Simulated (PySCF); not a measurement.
A series of related compounds: SMILES O=Cc1cpc2ccccc2c1, C10H7OP; `N#Cc1cpc2ccccc2c1`, C10H6NP; SMILES c1ccc2pcccc2c1, C9H7P; SMILES Cc1ccpc2ccccc12, C10H9P; SMILES Cc1cpc2ccccc2c1, C10H9P.

Gas phase, averaged over atoms made equivalent by symmetry, fast rotation or ring inversion, one conformer, relativity neglected. Coordinates at the GFN2-xTB level; shieldings: GIAO PBE0/pcSseg-1; PySCF 2.14.0 with density-fitted response routines.

Chemical shifts δ = σref − σ; H3PO4 for 31P (σ = 318.38 ppm), all at this level.

How does the 31P shift change along the series?

Answers


```json
{"compound": "O=Cc1cpc2ccccc2c1", "change": "H replaced by CHO", "δ (ppm)": "239.6", "HOMO–LUMO gap (eV)": "4.18"}
{"compound": "N#Cc1cpc2ccccc2c1", "change": "H replaced by CN", "δ (ppm)": "243.3", "HOMO–LUMO gap (eV)": "4.36"}
{"compound": "c1ccc2pcccc2c1", "change": "base", "δ (ppm)": "239.3", "HOMO–LUMO gap (eV)": "4.45"}
{"compound": "Cc1ccpc2ccccc12", "change": "H replaced by CH3", "δ (ppm)": "231.2", "HOMO–LUMO gap (eV)": "4.40"}
{"compound": "Cc1cpc2ccccc2c1", "change": "H replaced by CH3", "δ (ppm)": "238.7", "HOMO–LUMO gap (eV)": "4.44"}
```

Timing: 5 timed runs behind this (PBE0/pcSseg-1 NMR shielding; inputs of 17 to 20 atoms) took 51 s to 2.5 min of wall time each (median 70 s), on one thread of Arm Neoverse V1 (where recorded). Some hosts were shared with other jobs, which can slow a run.
